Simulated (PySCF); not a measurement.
PySCF was given this input:
```python
from pyscf import gto, scf, mcscf
import numpy

mol = gto.Mole()
mol.atom = '''
    O     0.419742    1.335988    0.185942
    C    -0.054338    0.283115    0.038637
    N     1.009591   -0.914244   -0.162186
    C    -1.419457   -0.234742    0.003078
    H     0.773244   -1.741228    0.398216
    H    -2.113387    0.595587   -0.125765
    H    -1.572434   -0.966171   -0.787665
    H    -1.656404   -0.714842    0.955158
    H     1.939820   -0.564677    0.109659
    H     1.046856   -1.187111   -1.152123
'''
mol.basis = '6-31g*'
mol.charge = 1
mol.spin = 0
mol.verbose = 4
mol.build()

mf = scf.RHF(mol)
mf.kernel()
mc = mcscf.CASSCF(mf, 4, 6)
mc.fix_spin_(ss=0.0)
mc = mc.state_average_([0.5, 0.5])
mc.kernel()
```

Problem. Predict the total energy of the lowest state from SA2-CASSCF(6,4)/6-31G* run with PySCF.

Solution. -208.3154 Eh

Problem. What is the computed number of basis functions (SA2-CASSCF(6,4)/6-31G*)?

Solution. 68

Problem. What is the computed nuclear repulsion energy (SA2-CASSCF(6,4)/6-31G*)?

Solution. 128.0289 Eh

Problem. Give the SCF-reference HOMO energy at the level SA2-CASSCF(6,4)/6-31G*.

Solution. -18.64 eV

Problem. Give the SCF-reference HOMO-LUMO gap at the level SA2-CASSCF(6,4)/6-31G*.

Solution. 16.90 eV
